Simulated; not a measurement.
All-electron atom: Cf I in [Hg] 5f11 6p5 7s2 (not the ground configuration). Calculated with a radial shooting solver on a logarithmic mesh with Libxc functionals: Dirac Kohn-Sham, LDA (Slater exchange, Perdew-Wang correlation), spin-unpolarised, spherical densities, finite nucleus; open shells fill j = l - 1/2 first; Fermi nuclear charge, rms radius 5.84 fm (estimated from 0.836 A^(1/3) + 0.57 fm).

Radial electron density D(r) = 4 pi r^2 rho(r):

| r (bohr) | D(r) (e/bohr) |
|---|---|
| 0.0006014 | 16.98 |
| 0.0007058 | 20.93 |
| 0.0008282 | 25.68 |
| 0.0009719 | 31.35 |
| 0.001141 | 38.05 |
| 0.001338 | 45.89 |
| 0.001583 | 55.43 |
| 0.001858 | 65.79 |
| 0.00218 | 77.32 |
| 0.002559 | 89.88 |
| 0.003003 | 103.1 |
| 0.003524 | 116.5 |
| 0.004135 | 129.5 |
| 0.004853 | 141.0 |
| 0.005695 | 150.2 |
| 0.006683 | 156.1 |
| 0.007842 | 158.0 |
| 0.009203 | 155.9 |
| 0.01089 | 150.2 |
| 0.01278 | 143.4 |
| 0.01499 | 138.2 |
| 0.01759 | 137.7 |
| 0.02065 | 144.1 |
| 0.02423 | 157.4 |
| 0.02843 | 174.1 |
| 0.03337 | 188.0 |
| 0.03916 | 192.5 |
| 0.04595 | 184.9 |
| 0.05392 | 169.8 |
| 0.06328 | 158.0 |
| 0.07426 | 159.6 |
| 0.08784 | 175.3 |
| 0.1031 | 188.9 |
| 0.121 | 183.7 |
| 0.142 | 157.7 |
| 0.1666 | 130.1 |
| 0.1955 | 122.3 |
| 0.2294 | 133.7 |
| 0.2692 | 140.5 |
| 0.3159 | 123.4 |
| 0.3708 | 89.60 |
| 0.4351 | 61.38 |
| 0.5106 | 49.97 |
| 0.5992 | 47.97 |
| 0.7088 | 43.81 |
| 0.8318 | 35.47 |
| 0.9761 | 26.61 |
| 1.145 | 19.67 |
| 1.344 | 14.36 |
| 1.577 | 9.919 |
| 1.851 | 6.281 |
| 2.172 | 3.698 |
| 2.549 | 2.162 |
| 2.992 | 1.362 |
| 3.511 | 0.9319 |
| 4.12 | 0.6359 |
| 4.873 | 0.3823 |
| 5.719 | 0.1985 |
| 6.711 | 0.08355 |
| 7.876 | 0.02754 |
| 9.242 | 0.006889 |
| 10.85 | 0.001267 |
| 12.73 | 0.0001657 |

D(r) has 4 maxima, at r = 0.00778, 0.0382, 0.108, 0.263 bohr, and minima at 0.0165, 0.0675, 0.189 bohr, inside which lie 2.11, 10.81, 30.26 electrons.

The run behind this took 0.25 s on one thread (processor not recorded).
